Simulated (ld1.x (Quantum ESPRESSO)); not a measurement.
**Scattering properties, TM potential for hydrogen (H)**

| Item | Value |
| --- | --- |
| Element | hydrogen |
| Generator | ld1.x (Quantum ESPRESSO) 7.5 |
| Type | norm-conserving Troullier–Martins (Kleinman–Bylander form) |
| Functional | PBE |
| Relativity | scalar-relativistic |
| Frozen core | none |
| Valence charge | 1 |
| Reference configuration | 1s1 |
| Partial waves | 1s (bound): rc 0.80 bohr; 2p channel at 0.05 Ry: rc 0.65 bohr |
| Local potential | the p channel |
| Core correction | none |

The phase is arctan(r·u′/u) with u = r·R(r), unwrapped; energies in Ry, scanned from -2 to 5 Ry. A pole is an energy at which the radial function vanishes at the test radius. The pseudo phase is shifted by a multiple of π to meet the all-electron one at the reference energy, and phase errors are pseudo minus all-electron; the curves can meet again beyond the range given. Levels narrower than the energy grid can be missing from the lists of poles.

| channel | radius (bohr) | reference energy (Ry) | poles, all-electron | poles, pseudo | unbroken range about the reference energy with phases within 0.05 rad | phase error 1 Ry above the reference energy (rad) |
| --- | --- | --- | --- | --- | --- | --- |
| s | 0.90 | -0.48 | none | none | the whole range | +0.000 |
| p | 0.90 | 0.05 | none | none | the whole range | +0.000 |

Phases in the p channel:

| E (Ry) | all-electron | pseudo |
| --- | --- | --- |
| -2.00 | 1.102 | 1.102 |
| -1.52 | 1.085 | 1.085 |
| -1.04 | 1.067 | 1.067 |
| -0.56 | 1.046 | 1.046 |
| -0.08 | 1.023 | 1.023 |
| 0.40 | 0.998 | 0.998 |
| 0.88 | 0.970 | 0.970 |
| 1.36 | 0.938 | 0.938 |
| 1.84 | 0.903 | 0.903 |
| 2.32 | 0.862 | 0.862 |
| 2.80 | 0.816 | 0.816 |
| 3.28 | 0.762 | 0.763 |
| 3.76 | 0.701 | 0.701 |
| 4.24 | 0.630 | 0.630 |
| 4.72 | 0.547 | 0.547 |

Timing: the run behind this needed 0.24 s on one thread (processor not recorded).
